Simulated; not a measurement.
Program: an electronic-structure code. Geometries: PBE0-D4/def2-TZVP. ΔE: electronic, gas phase. CBS: MP2 limit from def2 TZ/QZ plus the TZ coupled-cluster correction, frozen cores. This one scheme is used for every species. Functionals use def2-TZVPP. HSE06 is defined as in plane-wave codes. Elements past krypton have def2 core potentials. For Ga, I outer-core shells are correlated without core-valence functions, which leaves a few kJ/mol of doubt a bond. Scalar relativity is left out up to krypton. One conformer a species, not always the lowest.

`[I][GaH][CH]1CO1` + H–F → `[F][GaH][I]` + `C1CO1`  (ligand exchange at a Ga–C bond)

`[I][GaH][CH]1CO1`:

```xyz
9

I     2.938    0.797   -0.272
Ga    0.558    1.301   -0.811
C    -0.726    0.150    0.133
C    -0.361   -1.230    0.494
O    -0.370   -0.220    1.470
H     0.282    2.442   -1.839
H    -1.792    0.344    0.012
H    -1.152   -1.970    0.582
H     0.623   -1.615    0.232
```

H–F:

```xyz
2

F    -0.442   -0.052    0.118
H     0.442    0.052   -0.118
```

`[F][GaH][I]`:

Cartesian coordinates in Å:
```
F -1.108 -1.336 -0.311
Ga -0.037 -0.058 0.213
I 0.945 1.246 -1.630
H 0.201 0.147 1.728
```

`C1CO1`:

Cartesian coordinates in Å:
```
C 0.079 -0.626 0.369
C -0.120 0.659 -0.291
O 0.515 -0.414 -0.961
H 0.870 -0.731 1.106
H -0.761 -1.306 0.480
H -1.107 0.922 -0.664
H 0.524 1.497 -0.038
```

Question: Is it downhill or uphill in electronic energy at CCSD(T)/CBS, and by how much? (Estimate.)

Answer: The calculation gave: Downhill: ΔE = -22.3 kcal/mol.

Question: What do these levels give: PBE-D4, revPBE-D4, r2SCAN-D4, r2SCANh-D4, r2SCAN0-D4, HSE06-D4, PBE-QIDH, revPBE, r2SCAN, r2SCAN0, HSE06, CCSD(T)/def2-TZVPP? (An estimate is asked.)

Answer: The calculation gave: PBE-D4 -23.3, revPBE-D4 -22.8, r2SCAN-D4 -26.1, r2SCANh-D4 -25.9, r2SCAN0-D4 -25.6, HSE06-D4 -23.5, PBE-QIDH -24.5, revPBE -26.2, r2SCAN -26.6, r2SCAN0 -26.2, HSE06 -25.1, CCSD(T)/def2-TZVPP -23.7 kcal/mol.

Largest T1 diagnostic among the species: 0.012.

In def2-TZVPP, CCSD(T) changes the Hartree–Fock value by +8.4 kcal/mol (the triples alone add +1.0 kcal/mol) and MP2 changes it by +9.3 kcal/mol. At CCSD(T), def2-SVP lies −6.5 kcal/mol from the extrapolated value and def2-TZVPP −1.4 kcal/mol. The D4 term adds +3.0 kcal/mol with B3LYP and +1.7 kcal/mol with PBE0; it sums over pairs of atoms, weighted by their polarisabilities, and B3LYP, whose exchange is more repulsive, gets the larger term.

B3LYP here is the variant with VWN-RPA as its local correlation; programs differ in this.

Wall times of runs on species here (2 to 9 atoms): revPBE-D4/def2-TZVPP single point (4 runs), 0.15 to 2.4 s each on 2 to 4 threads; PBE-D4/def2-TZVPP single point (4 runs), 0.2 to 3 s each on 2 to 4 threads; HSE06-D4/def2-TZVPP single point, 2.6 s on 2 threads; r2SCANh-D4/def2-TZVPP single point (4 runs), 0.45 to 7.5 s each on 2 to 4 threads; CCSD(T)/def2-TZVPP single point (4 runs), 0.25 s to 6.7 min each on 2 to 4 threads; PBE0-D4/def2-TZVP vibrational analysis (4 runs), 1.2 s to 3.2 min each on 2 to 4 threads. The processor was Arm Neoverse V1 (where recorded). Some hosts were shared, and the program was a development build.
